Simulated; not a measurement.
Molecule: BiF, net charge 0, triplet state. 
Structure (B3LYP-D3(BJ)/def2-TZVP minimum search):
SMILES: [Bi][F]
```xyz
2

Bi     0.0000     0.0000    -0.1997
F      0.0000     0.0000     1.8414
```
Charge 0, spin multiplicity 3.

Computed values are from the program. Correlated levels leave the core frozen; radicals and triplets are spin-unrestricted; no spin-orbit term is included. Frozen are the shells of the preceding noble gas and the d and f shells that filled before the atom's block. Past Kr the def2 sets carry scalar-relativistic core potentials. Basis-set limits of correlation are two-point, X^-3; Hartree-Fock from the larger set.

Q: What is the total energy at CCSD(T)/CBS(def2-TZVPPD,def2-QZVPPD)?

A: -313.4746 Eh.

Q: What is the dipole moment at CCSD(T)/def2-SVPD?

A: 3.46 D.

Q: What is the T1 diagnostic at CCSD/def2-QZVPPD?

A: 0.018.

Q: What is the highest harmonic wavenumber at B3LYP-D3(BJ)/def2-TZVP?

A: 541 cm⁻¹.
